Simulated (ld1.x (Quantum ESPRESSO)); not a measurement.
# Scattering properties, PAW potential for Pu (Z = 94)

```
Element                 : Pu
Generator               : ld1.x (Quantum ESPRESSO) 7.5
Type                    : PAW
Functional              : PBEsol
Relativity              : scalar-relativistic
Frozen core             : [Xe] 4f14 5d10
Valence charge          : 16
Reference configuration : 5f6 6s2 6p6 6d0 7s2 7p0
Partial waves           : 6s (bound): rcut 1.80, rcutus 2.35 bohr; 7s (bound): rcut 1.80, rcutus 2.35 bohr; 6p (bound): rcut 2.55, rcutus 3.00 bohr; 7p (bound, empty): rcut 2.55, rcutus 3.00 bohr; 6d (bound, empty): rcut 2.45, rcutus 3.10 bohr; 6d channel at 1.05 Ry: rcut 2.45, rcutus 3.10 bohr; 5f (bound): rcut 1.35, rcutus 1.45 bohr; 5f channel at 0.35 Ry: rcut 1.35, rcutus 1.45 bohr
Local potential         : all-electron potential smoothed inside 1.30 bohr (lloc = -2)
Core correction         : Bessel-smoothed model core inside 1.30 bohr
Augmentation charge     : BESSEL, radius 1.25 bohr
```

The phase is arctan(r·u′/u) with u = r·R(r), unwrapped; energies in Ry, scanned from -6 to 5 Ry. A pole is an energy at which the radial function vanishes at the test radius. The pseudo phase is shifted by a multiple of π to meet the all-electron one at the reference energy, and phase errors are pseudo minus all-electron; the curves can meet again beyond the range given. Levels narrower than the energy grid can be missing from the lists of poles.

For each channel, where are the poles, and over which energies does the pseudopotential scatter like the atom?

```json
{"channel": "s", "radius (bohr)": "3.36", "reference energy (Ry)": "-0.29", "poles, all-electron": "-3.59, 1.45", "poles, pseudo": "-3.59, 1.46", "unbroken range about the reference energy with phases within 0.05 rad": "below 3.8", "phase error 1 Ry above the reference energy (rad)": "+0.000"}
{"channel": "p", "radius (bohr)": "3.36", "reference energy (Ry)": "-0.07", "poles, all-electron": "-1.55, 2.91", "poles, pseudo": "-1.46, 1.24", "unbroken range about the reference energy with phases within 0.05 rad": "-1.1 to 0.3", "phase error 1 Ry above the reference energy (rad)": "-0.614"}
{"channel": "d", "radius (bohr)": "3.36", "reference energy (Ry)": "-0.10", "poles, all-electron": "0.60", "poles, pseudo": "0.60, 3.95", "unbroken range about the reference energy with phases within 0.05 rad": "below 2.5", "phase error 1 Ry above the reference energy (rad)": "+0.000"}
{"channel": "f", "radius (bohr)": "3.36", "reference energy (Ry)": "-0.15", "poles, all-electron": "-0.09, 3.12", "poles, pseudo": "-0.09, 3.12", "unbroken range about the reference energy with phases within 0.05 rad": "the whole range", "phase error 1 Ry above the reference energy (rad)": "-0.000"}
```

Note: ghost state, extra bound levels that the all-electron valence spectrum of the same l lacks: s at -120.8 eV (p not tested). A true bound ghost makes a file unfit for plane-wave use. Its overlap operator is not positive definite in a basis up to 400 Ry (lowest eigenvalue p -0.33), so the file is unfit for use: the generalised eigenproblem breaks down once the basis is large enough, and its test numbers describe a broken file.

Phases in the p channel:

```tsv
E (Ry)	all-electron	pseudo
-6.00	1.443	1.445
-5.48	1.436	1.439
-4.96	1.428	1.431
-4.44	1.419	1.423
-3.92	1.406	1.412
-3.40	1.390	1.398
-2.88	1.365	1.379
-2.36	1.319	1.345
-1.84	1.008	1.138
-1.32	-1.711	-1.827
-0.80	-1.823	-1.846
-0.28	-1.943	-1.947
0.24	-2.232	-2.264
0.76	-3.386	-4.141
1.28	-4.316	-4.732
1.80	-4.548	-4.946
2.32	-4.646	-5.258
2.84	-4.706	-6.265
3.36	-4.753	-7.266
3.88	-4.798	-7.546
4.40	-4.855	-7.660
4.92	-4.948	-7.722
```

The phases are scanned on a grid, which can step over a narrow ghost, so a range of agreement may be shorter than given.

Timing: the run behind this took 3.3 s on one thread (processor not recorded).
